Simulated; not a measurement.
`C[Si](O)(F)[TeH]` + NH₃ → `C[Si](N)(O)F` + H₂Te  (ligand exchange at the Si–Te bond)

Gas-phase electronic energies from the program, PBE0-D4/def2-TZVP geometries. CCSD(T)/CBS is the MP2 limit (def2-TZVPP, def2-QZVPP) plus CCSD(T) − MP2 in def2-TZVPP, frozen cores. This one scheme is used for every species. DFT in def2-TZVPP. def2 core potentials past Kr. For Te outer-core shells are correlated without core-valence functions, which leaves a few kJ/mol of doubt a bond. One conformer a species, not always the lowest.

`C[Si](O)(F)[TeH]`:

Z-matrix (Å, degrees):
```
C
Si 1 1.842
H 1 1.093 2 110.0
H 1 1.091 2 110.3 3 -119.9
H 1 1.091 2 110.5 3 120.2
O 2 1.632 1 107.5 3 58.4
F 2 1.599 1 108.8 3 -61.6
Te 2 2.501 1 115.5 3 179.4
H 6 0.959 2 117.7 1 175.9
H 8 1.656 2 90.7 1 89.4
```

NH₃:

Z-matrix (Å, degrees):
```
N
H 1 1.013
H 1 1.013 2 107.1
H 1 1.013 2 107.1 3 -114.5
```

`C[Si](N)(O)F`:

Cartesian coordinates in Å:
```
C 0.740 1.077 -0.703
Si -0.418 -0.156 0.039
N 0.257 -0.846 1.428
O -0.813 -1.409 -0.937
F -1.796 0.632 0.306
H 1.006 1.853 0.020
H 0.280 1.572 -1.561
H 1.659 0.592 -1.038
H 0.801 -0.315 2.085
H -0.110 -1.693 1.828
H -1.605 -1.307 -1.466
```

H₂Te:

Z-matrix (Å, degrees):
```
Te
H 1 1.656
H 1 1.656 2 90.4
```

```
             level  ΔE (eV)
           ωB97M-V    -0.16
            r2SCAN    -0.11
              PBE0    -0.08
SCS-MP2/def2-QZVPP    -0.11
```

Task: What does CCSD(T)/CBS give? (An estimate is asked.)

Result: the program gave: -0.09 eV. The listed levels differ from it by -0.07, -0.02, 0.01, -0.02 eV.

Largest T1 diagnostic among the species: 0.011.

The D4 term adds +0.06 eV with B3LYP and +0.03 eV with PBE0; it sums over pairs of atoms, weighted by their polarisabilities, and B3LYP, whose exchange is more repulsive, gets the larger term. From PBE to PBE0 (25 % exact exchange), in def2-TZVPP and without D4, ΔE moves by −0.06 eV. In def2-TZVPP, CCSD(T) changes the Hartree–Fock value by +0.15 eV (the triples alone add +0.04 eV) and MP2 changes it by +0.23 eV.

B3LYP here is the variant with VWN-RPA as its local correlation; programs differ in this.

CCSD(T)/CBS has its own doubt, a few kJ/mol and more with outer-core shells, so smaller differences from it don't rank the levels.

Wall-clock times of runs on species here (3 to 11 atoms): PBE0-D4/def2-TZVPP single point (4 runs), 0.25 to 2.5 s each on 2 to 4 threads; B97M-V/def2-TZVPP single point (3 runs), 0.9 to 3.4 s each on 2 to 4 threads; CCSD(T)/def2-QZVPP single point (2 runs), 3 to 10 s each on 2 threads; PBE0-D4/def2-TZVP vibrational analysis (3 runs), 1.5 to 73 s each on 2 to 4 threads; MP2/def2-QZVPP single point (2 runs), 11 to 15 s each on 4 threads; CCSD(T)/def2-TZVPP single point (4 runs), 0.75 s to 3.1 min each on 2 to 4 threads. They ran on various AMD EPYC and Intel Xeon processors (where recorded). Some hosts were shared, and the program was a development build.
